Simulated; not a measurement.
Problem. Isoelectronic series with 18 electrons, each ion in its NIST ground configuration. Calculated with a radial shooting solver on a logarithmic mesh with Libxc functionals: Dirac Kohn-Sham, PBE, spin-unpolarised, spherical densities, finite nucleus; Fermi nuclear charge, rms radius of each element as measured or else 0.836 A^(1/3) + 0.57 fm. Total energies (hartree) and orbital eigenvalues (hartree):

| ion | configuration | E (hartree) | 3p3/2 | 3p1/2 | 3s1/2 |
|---|---|---|---|---|---|
| Ar | [Ar] | -529.23139 | -0.37524 | -0.38169 | -0.89246 |
| Fe8+ | [Ar] | -1251.93646 | -8.07582 | -8.14883 | -9.41268 |
| Se16+ | [Ar] | -2300.94380 | -23.13416 | -23.43922 | -25.48524 |
| Sn32+ | [Ar] | -5421.72589 | -75.01498 | -77.02600 | -80.75307 |
| Ce40+ | [Ar] | -7526.9919 | -111.9755 | -116.0419 | -120.6949 |
| Dy48+ | [Ar] | -10027.3640 | -156.4361 | -163.9385 | -169.5958 |
| W56+ | [Ar] | -12956.7224 | -208.5487 | -221.5103 | -228.2703 |
| Pb64+ | [Ar] | -16360.3198 | -268.4937 | -289.8346 | -297.8137 |
| Th72+ | [Ar] | -20299.3821 | -336.4809 | -370.3994 | -379.7128 |
| Cf80+ | [Ar] | -24861.4890 | -412.7475 | -465.3284 | -476.0730 |
| Sg88+ | [Ar] | -30170.9570 | -497.5597 | -577.7814 | -589.8660 |

Estimate the row of Mo24+ ([Ar]).

Solution. E (hartree) -3686.11896; 3p3/2 -45.43171; 3p1/2 -46.30183; 3s1/2 -49.16480.

Timing: 12 timed runs behind this took 0.04 to 0.05 s of wall time each (median 0.04 s), on one thread (processor not recorded).
